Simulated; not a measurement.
`C[Si](O)(S)BF` + `C[SiH3]` → `C[SiH](O)S` + `FBC[SiH3]`  (redistribution)

Isolated molecules relaxed with PBE0-D4/def2-TZVP; ΔE leaves out vibrations. CBS: MP2 limit from def2 TZ/QZ plus the TZ coupled-cluster correction, frozen cores. This one scheme is used for every species. DFT in def2-TZVPP. B3LYP here is the variant with VWN-RPA as its local correlation; programs differ in this. One conformer a species, not always the lowest.

`C[Si](O)(S)BF`:

Z-matrix (Å, degrees):
```
C
Si 1 1.863
H 1 1.093 2 111.2
H 1 1.093 2 110.3 3 -120.0
H 1 1.093 2 110.8 3 120.2
O 2 1.647 1 112.9 3 63.4
S 2 2.156 1 104.1 3 -58.2
B 2 2.026 1 114.6 3 -171.4
H 6 0.959 2 117.6 1 -64.1
H 7 1.344 2 94.5 1 -178.7
F 8 1.322 2 120.4 1 -159.4
H 8 1.204 2 123.2 1 25.6
```

`C[SiH3]`:

```xyz
8

C    -0.340    0.912    0.164
Si    0.304   -0.817   -0.146
H    -1.321    0.881    0.642
H    -0.437    1.464   -0.774
H     0.339    1.467    0.815
H     0.433   -1.567    1.132
H     1.642   -0.771   -0.796
H    -0.620   -1.570   -1.037
```

`C[SiH](O)S`:

Cartesian coordinates in Å:
```
C 0.569 1.107 0.596
Si 0.221 -0.564 -0.124
O 0.091 -0.335 -1.748
S -1.529 -1.483 0.699
H 0.712 1.038 1.676
H 1.472 1.530 0.148
H -0.260 1.791 0.400
H 1.279 -1.555 0.208
H -0.216 -1.081 -2.267
H -2.339 -0.448 0.412
```

`FBC[SiH3]`:

Cartesian coordinates in Å:
```
F -0.657 -1.382 -1.921
B -1.059 -0.803 -0.795
C -0.082 -0.671 0.392
Si 0.793 1.001 0.351
H -2.180 -0.373 -0.787
H -0.610 -0.699 1.350
H 0.700 -1.436 0.378
H -0.199 2.107 0.401
H 1.595 1.137 -0.892
H 1.699 1.120 1.524
```

Q: Is it downhill or uphill in electronic energy at CCSD(T)/CBS, and by how much? (An estimate is asked.)

A: The calculation gave: Downhill: ΔE = -56.0 kJ/mol.

Q: What do these levels give: PBE-D4, PBE0-D4, PBE, B3LYP, MP2/def2-TZVPP, CCSD/CBS(def2)? (Best estimate.)

A: the program gave: PBE-D4 -46.2, PBE0-D4 -51.4, PBE -47.9, B3LYP -53.8, MP2/def2-TZVPP -61.2, CCSD/CBS(def2) -57.1 kJ/mol.

Largest T1 diagnostic among the species: 0.013.

From PBE to PBE0 (25 % exact exchange), in def2-TZVPP and without D4, ΔE moves by −5.2 kJ/mol.

Wall-clock times of runs on species here (8 to 12 atoms): PBE-D4/def2-TZVPP single point (4 runs), 0.75 to 3.3 s each on 2 to 4 threads, plus one NVIDIA H100 GPU for one of the runs; PBE0-D4/def2-TZVPP single point (4 runs), 0.7 to 3.8 s each on 2 to 4 threads, plus one NVIDIA H100 GPU for one of the runs; CCSD(T)/def2-TZVPP single point (4 runs), 3.9 s to 1.9 min each on 2 to 4 threads, plus one NVIDIA H100 GPU for one of the runs; PBE0-D4/def2-TZVP vibrational analysis (3 runs), 18 s to 2.5 min each on 2 to 4 threads. They ran on various AMD EPYC and Arm Neoverse processors. The hosts and some GPUs were shared with other jobs. The program was a development build.
